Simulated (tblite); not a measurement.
C₄H₁₂FNSi₂.
Atom-mapped SMILES: `[CH3:1][C:2]1([Si@H:3]([F:4])[NH:5][SiH3:6])[CH2:7][CH2:8]1` (hydrogens: H9, H10, H11 on C1; H12 on Si3; H13 on N5; H14, H15, H16 on Si6; H17, H18 on C7; H19, H20 on C8)

Computed with GFN2-xTB (tblite), gas phase: L-BFGS steps from a force-field or distance-geometry start until the largest atomic force falls under 0.01 eV/Å.

Step 137: E = -704.4198 eV
```
atom  x, y, z in Å  |  force x, y, z in eV/Å
C1     -1.8590    0.4187   -1.4549    0.009   0.028   0.060
C2     -1.1517   -0.1643   -0.2494   -0.031  -0.047   0.007
Si3     0.6489   -0.6457   -0.5139   -0.032   0.038  -0.061
F4      0.9452   -2.0760    0.1793    0.009   0.014   0.007
N5      1.6698    0.5017    0.2586   -0.049   0.087   0.039
Si6     3.3941    0.4834    0.4676    0.051  -0.025   0.023
C7     -1.9687   -1.0198    0.6831    0.002  -0.002  -0.020
C8     -1.5762    0.3605    1.0964   -0.017  -0.005  -0.001
H9     -1.3693    1.3381   -1.7717   -0.001   0.023  -0.007
H10    -2.8985    0.6471   -1.2225    0.015  -0.018  -0.020
H11    -1.8359   -0.2758   -2.2914   -0.015  -0.044  -0.002
H12     0.9395   -0.8961   -1.9186    0.067   0.002   0.009
H13     1.2186    1.3522    0.5643    0.040  -0.090  -0.073
H14     3.8349   -0.8964    0.3250   -0.008  -0.025  -0.001
H15     3.6469    1.0155    1.8092    0.004   0.017  -0.001
H16     4.0360    1.3318   -0.5445   -0.027   0.015  -0.010
H17    -1.4849   -1.8600    1.1586   -0.034   0.031   0.010
H18    -3.0064   -1.1972    0.4385    0.008  -0.016  -0.024
H19    -0.8361    0.4806    1.8737   -0.012  -0.022   0.013
H20    -2.3523    1.1126    1.1098    0.022   0.040   0.051
```

Step 138: E = -704.4216 eV
```
atom  x, y, z in Å  |  force x, y, z in eV/Å
C1     -1.8607    0.4231   -1.4531    0.004   0.032   0.060
C2     -1.1532   -0.1632   -0.2493    0.008  -0.046  -0.011
Si3     0.6485   -0.6401   -0.5168   -0.026   0.070  -0.087
F4      0.9533   -2.0588    0.1926    0.010  -0.028   0.017
N5      1.6679    0.5160    0.2446   -0.027   0.031   0.017
Si6     3.3901    0.4796    0.4689    0.047  -0.015   0.054
C7     -1.9644   -1.0253    0.6817   -0.016   0.000  -0.050
C8     -1.5775    0.3549    1.0989   -0.011  -0.007   0.020
H9     -1.3689    1.3433   -1.7662   -0.013   0.008  -0.010
H10    -2.8995    0.6522   -1.2190    0.009  -0.013  -0.018
H11    -1.8405   -0.2687   -2.2923   -0.005  -0.036   0.010
H12     0.9428   -0.9038   -1.9201    0.048   0.008   0.039
H13     1.2204    1.3738    0.5295    0.025  -0.038  -0.050
H14     3.8153   -0.9065    0.3454   -0.003  -0.029  -0.014
H15     3.6433    1.0129    1.8108   -0.005   0.024  -0.014
H16     4.0445    1.3156   -0.5444   -0.016   0.016  -0.015
H17    -1.4752   -1.8644    1.1528   -0.031   0.022   0.020
H18    -2.9998   -1.2087    0.4346   -0.018  -0.014  -0.017
H19    -0.8386    0.4717    1.8767    0.027  -0.019   0.026
H20    -2.3528    1.1071    1.1219   -0.007   0.035   0.023
```

Step 139: E = -704.4231 eV
```
atom  x, y, z in Å  |  force x, y, z in eV/Å
C1     -1.8619    0.4279   -1.4483   -0.004   0.023   0.035
C2     -1.1541   -0.1646   -0.2481    0.027  -0.026  -0.021
Si3     0.6487   -0.6333   -0.5220   -0.007   0.067  -0.070
F4      0.9629   -2.0425    0.2020    0.009  -0.033   0.017
N5      1.6673    0.5331    0.2263   -0.029   0.042   0.015
Si6     3.3869    0.4776    0.4723    0.037  -0.017   0.049
C7     -1.9622   -1.0326    0.6793   -0.025  -0.002  -0.056
C8     -1.5784    0.3462    1.1030   -0.004  -0.004   0.033
H9     -1.3648    1.3456   -1.7621   -0.025  -0.006  -0.007
H10    -2.8984    0.6629   -1.2103    0.005  -0.006  -0.016
H11    -1.8510   -0.2633   -2.2893    0.004  -0.019   0.029
H12     0.9458   -0.9120   -1.9224    0.032   0.013   0.046
H13     1.2235    1.4028    0.4820    0.050  -0.065  -0.050
H14     3.7923   -0.9169    0.3693   -0.004  -0.009  -0.023
H15     3.6362    1.0144    1.8137   -0.011   0.032  -0.016
H16     4.0636    1.2979   -0.5408   -0.025   0.001  -0.001
H17    -1.4708   -1.8723    1.1465   -0.027   0.016   0.021
H18    -2.9966   -1.2180    0.4308   -0.029  -0.014  -0.017
H19    -0.8407    0.4599    1.8819    0.047  -0.022   0.026
H20    -2.3536    1.0981    1.1333   -0.020   0.031   0.005
```

Problem. Estimate the geometry and energy of step 140. (The exact step hangs on the optimiser's Hessian estimate; all steps are aligned on step 139, rigid shifts and turns removed.)

Solution. E = -704.4245 eV, largest force 0.084 eV/Å
```
atom  x, y, z in Å  |  force x, y, z in eV/Å
C1     -1.8615    0.4280   -1.4440   -0.010   0.013  -0.018
C2     -1.1539   -0.1678   -0.2461    0.045   0.014  -0.029
Si3     0.6498   -0.6274   -0.5285    0.005   0.037  -0.024
F4      0.9651   -2.0338    0.1997    0.014  -0.051   0.026
N5      1.6682    0.5406    0.2174    0.020  -0.078  -0.024
Si6     3.3860    0.4779    0.4739    0.016  -0.007   0.068
C7     -1.9646   -1.0356    0.6780   -0.035  -0.003  -0.043
C8     -1.5794    0.3413    1.1062    0.011   0.001   0.040
H9     -1.3580    1.3408   -1.7640   -0.036  -0.021   0.002
H10    -2.8951    0.6711   -1.2035   -0.007   0.006  -0.009
H11    -1.8611   -0.2665   -2.2836    0.013   0.000   0.048
H12     0.9594   -0.9114   -1.9243    0.009   0.018   0.025
H13     1.2267    1.4113    0.4576   -0.007   0.078  -0.001
H14     3.7779   -0.9194    0.3794    0.013  -0.032  -0.027
H15     3.6349    1.0177    1.8142   -0.017   0.033  -0.014
H16     4.0698    1.2918   -0.5375   -0.010   0.011  -0.020
H17    -1.4775   -1.8756    1.1480   -0.009  -0.001   0.017
H18    -2.9979   -1.2195    0.4253   -0.042  -0.012  -0.018
H19    -0.8441    0.4498    1.8884    0.063  -0.029   0.017
H20    -2.3498    1.0976    1.1404   -0.036   0.024  -0.014
```

The energy changes by -0.0014 eV. The first-order estimate −F·Δx gives -0.0026 eV and the mean of the old and new forces, exact on a quadratic surface, -0.0014 eV. The step makes an angle of 76° with the force vector and moves no atom by more than 0.026 Å.

What follows is the cost of the whole relaxation. Time: 3.5 s of wall time. Hardware: Arm Neoverse N1, one thread, on a shared host.
